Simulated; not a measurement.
Results at the PBE0-D4/def2-TZVP geometry: LUMO energy (B3LYP/def2-TZVPP) -2.44 eV; HOMO–LUMO gap (PBE0/def2-TZVPP) 5.02 eV; LUMO energy (PBE/def2-TZVPP) -3.05 eV.

Each molecule was computed in one conformer, which needn't be the lowest.

(1) Which molecule gave them?
A. `CC(C)(C)C(=O)CC(=O)C(C)(C)C`
B. `O=C(/C=C(\O)c1ccccc1)C(F)(F)F`
C. `O=CCC=O`
D. `O=C(CC(=O)C(F)(F)F)c1ccccc1`

Results:

(1) B. The others give `O=CCC=O`: -1.91, 6.05, -2.74; `CC(C)(C)C(=O)CC(=O)C(C)(C)C`: -1.49, 5.92, -2.31; `O=C(CC(=O)C(F)(F)F)c1ccccc1`: -2.34, 5.81, -3.04.

B3LYP here is the variant with VWN-RPA as its local correlation; programs differ in this.

Wall-clock time of a run on species here: PBE0-D4/def2-TZVP vibrational analysis, 5.7 min. It ran on 2 threads (processor not recorded). Development build of the program.
